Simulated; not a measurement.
Program: an electronic-structure code.

input.yaml

```yaml
crystal:
  periodic: [false, false, false]
  atoms:
    - { symbol: C, position_ang: [1.855348, -1.084678, 0.674889] }
    - { symbol: C, position_ang: [0.538753, -0.378936, 0.495179] }
    - { symbol: C, position_ang: [0.023274, 0.12237, -0.649778] }
    - { symbol: Cl, position_ang: [1.027383, -0.054981, -2.221274] }
    - { symbol: Al, position_ang: [-1.684243, 1.038926, -0.909234] }
    - { symbol: O, position_ang: [-2.558317, 1.180345, 0.592365] }
    - { symbol: H, position_ang: [1.936868, -1.948537, -0.009312] }
    - { symbol: H, position_ang: [2.698538, -0.413427, 0.426921] }
    - { symbol: H, position_ang: [1.987252, -1.439987, 1.708095] }
    - { symbol: H, position_ang: [-0.096782, -0.240305, 1.382312] }
    - { symbol: H, position_ang: [-2.23801, 1.60122, -2.309877] }
    - { symbol: H, position_ang: [-3.413162, 1.562889, 0.853514] }
basis:
  gaussian: { orbitals: "6-31G" }
hamiltonian:
  xc: pbe
neb:
  order_check: false
  images: 7
  f_tol: 0.05
  max_iterations: 6
  final_atoms:
    - { symbol: C, position: [1.48782247, -0.54827078, 0.42993178] }
    - { symbol: C, position: [-0.00687956, -0.63648767, 0.47771549] }
    - { symbol: C, position: [-0.86207195, -0.78940049, -0.56638828] }
    - { symbol: Cl, position: [-0.31309324, -0.94242083, -2.29209507] }
    - { symbol: Al, position: [-1.09664151, 1.82888685, -0.1205903] }
    - { symbol: O, position: [-2.61876223, 1.84651183, 0.60262497] }
    - { symbol: H, position: [1.93071858, -1.44547445, 0.90117274] }
    - { symbol: H, position: [1.86409557, -0.47953506, -0.60130079] }
    - { symbol: H, position: [1.85475928, 0.32319321, 1.00049722] }
    - { symbol: H, position: [-0.48911836, -0.6232622, 1.46655231] }
    - { symbol: H, position: [0.2672364, 2.32893444, -0.79559271] }
    - { symbol: H, position: [-1.94116345, -0.91777586, -0.46872736] }
  initial_path: idpp
```

Run as:

```bash
$ dft run input.yaml --threads 1 --pin off --max-ram 2048MiB --backend cpu --events-out ev --progress --plain --runs-dir out
```

Question: What does the program answer?

Answer: The program refused the input.

```
Error: 12 input errors — fix all and re-run
  1. invalid value for `neb.final_atoms`: atom 0 takes position alone, and under basis.gaussian position_ang alone
  2. invalid value for `neb.final_atoms`: atom 1 takes position alone, and under basis.gaussian position_ang alone
  3. invalid value for `neb.final_atoms`: atom 2 takes position alone, and under basis.gaussian position_ang alone
  4. invalid value for `neb.final_atoms`: atom 3 takes position alone, and under basis.gaussian position_ang alone
  5. invalid value for `neb.final_atoms`: atom 4 takes position alone, and under basis.gaussian position_ang alone
  6. invalid value for `neb.final_atoms`: atom 5 takes position alone, and under basis.gaussian position_ang alone
  7. invalid value for `neb.final_atoms`: atom 6 takes position alone, and under basis.gaussian position_ang alone
  8. invalid value for `neb.final_atoms`: atom 7 takes position alone, and under basis.gaussian position_ang alone
  9. invalid value for `neb.final_atoms`: atom 8 takes position alone, and under basis.gaussian position_ang alone
 10. invalid value for `neb.final_atoms`: atom 9 takes position alone, and under basis.gaussian position_ang alone
 11. invalid value for `neb.final_atoms`: atom 10 takes position alone, and under basis.gaussian position_ang alone
 12. invalid value for `neb.final_atoms`: atom 11 takes position alone, and under basis.gaussian position_ang alone
```

Cost: the PBE/6-31G path search behind this (12 atoms in its input) lasted 0.02 s of wall time on one thread of Intel Xeon Platinum 8259CL (Skylake/Cascade Lake). The host was shared, so the time is rough. The program was a development build.
